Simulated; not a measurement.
The input (input.yaml):

```yaml
crystal:
  periodic: [false, false, false]
  atoms:
    - { symbol: Sn, position_ang: [0.230839, 0.05384, -0.133257] }
    - { symbol: H, position_ang: [-0.041466, -0.090525, 1.577508] }
    - { symbol: H, position_ang: [1.928714, -0.087531, -0.437522] }
    - { symbol: H, position_ang: [-0.333157, 1.580209, -0.687561] }
    - { symbol: H, position_ang: [-0.592995, -1.236058, -0.924064] }
    - { symbol: S, position_ang: [-3.134581, 0.126905, 1.262302] }
    - { symbol: H, position_ang: [-3.156438, -1.186677, 0.888321] }
    - { symbol: H, position_ang: [-1.886515, -0.032962, 1.843272] }
basis:
  gaussian: { orbitals: def2-SVP }
hamiltonian:
  xc: pbe
  dispersion: d4
relax:
  f_tol: 0.03
  max_steps: 50
```

Launched with:

```bash
$ dft run input.yaml --threads 1 --pin off --max-ram 2048MiB --backend cpu --events-out ev --progress --plain --runs-dir out
```

Hardware: 1 thread of Arm Neoverse V2, on a shared host.

Question: Roughly how long does this run take, and how much memory?

Answer: 17 s, with a peak of 0.12 GiB, for 11 ionic steps.
